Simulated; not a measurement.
Consider the ligand exchange at the Si–O bond: `C[SiH](O)O[SiH3]` + PH₃ → `C[SiH](O)P` + `O[SiH3]`.

Isolated molecules relaxed with PBE0-D4/def2-TZVP; ΔE leaves out vibrations. CCSD(T)/CBS is the MP2 limit (def2-TZVPP, def2-QZVPP) plus CCSD(T) − MP2 in def2-TZVPP, frozen cores. This one scheme is used for every species. Functionals use def2-TZVPP. One conformer a species, not always the lowest.

```
             level  ΔE (kJ/mol)
            PBE-D4         92.3
           PBE0-D4        100.1
               PBE         92.0
     HF/def2-TZVPP        139.5
CCSD(T)/def2-TZVPP        116.7
     HF/def2-QZVPP        141.5
     MP2/CBS(def2)        112.0
    CCSD/CBS(def2)        117.5
```

Q: What does CCSD(T)/CBS give? (Best estimate.)

A: The calculation gave: +113.4 kJ/mol. The listed levels differ from it by -21.1, -13.3, -21.4, 26.1, 3.3, 28.1, -1.4, 4.1 kJ/mol.

Largest T1 diagnostic among the species: 0.013.

In def2-TZVPP, CCSD(T) changes the Hartree–Fock value by −22.8 kJ/mol (the triples alone add −4.2 kJ/mol) and MP2 changes it by −24.2 kJ/mol. From PBE to PBE0 (25 % exact exchange), in def2-TZVPP and without D4, ΔE moves by +7.7 kJ/mol.

CCSD(T)/CBS has its own doubt, a few kJ/mol and more with outer-core shells, so smaller differences from it don't rank the levels.

Wall times of runs on species here (4 to 13 atoms): PBE-D4/def2-TZVPP single point (4 runs), 0.7 to 3.1 s each; CCSD(T)/def2-TZVPP single point (4 runs), 1 s to 4.8 min each. They ran on 2 to 4 threads of Arm Neoverse V1 (where recorded). Some hosts were shared with other jobs. The program was a development build.
